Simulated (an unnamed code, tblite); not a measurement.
Cost and result up the ladder for Au(CO)(SiH3) (CH₃AuOSi) (7 atoms). Charge 0, multiplicity 1. Geometry: PBE-D4/def2-SVP.

```
atom    x (Å)    y (Å)    z (Å)
 Au1  -0.0700   0.8829  -0.0599
  C2   0.1130   2.8391  -0.5368
  O3   0.3673   3.8778  -0.9489
 Si4  -0.0982  -1.4844   0.3205
  H5  -1.4228  -2.0994  -0.0622
  H6   0.1451  -1.8251   1.7712
  H7   0.9656  -2.1909  -0.4839
```

The unnamed code on 4 threads of Intel Xeon Platinum 8488C on a shared host; xTB runs through tblite. Times are rough, summed over both states, and most runs start from the orbitals of an earlier one. PBE0-D4/def2-TZVP serves as the yardstick here, not as an exact answer. The other state is a doublet.

In the def2 sets Au takes a core potential; there is no spin–orbit coupling. The xTB rows come from tblite.

Raw xTB energies of ions are shifted by several eV.

| level | functions | wall time | vertical IE (eV) | difference from PBE0-D4/def2-TZVP (eV) |
| --- | --- | --- | --- | --- |
| GFN2-xTB | 29 | – | 12.28 | 2.92 |
| GFN1-xTB | 32 | – | 13.82 | 4.46 |
| PBE-D4/def2-TZVP | 157 | 2.1 s | 9.42 | 0.06 |
| PBE0-D4/def2-TZVP | 157 | 2.8 s | 9.36 | 0.00 |
| r2SCAN-D4/def2-TZVP | 157 | 4 s | 9.44 | 0.08 |
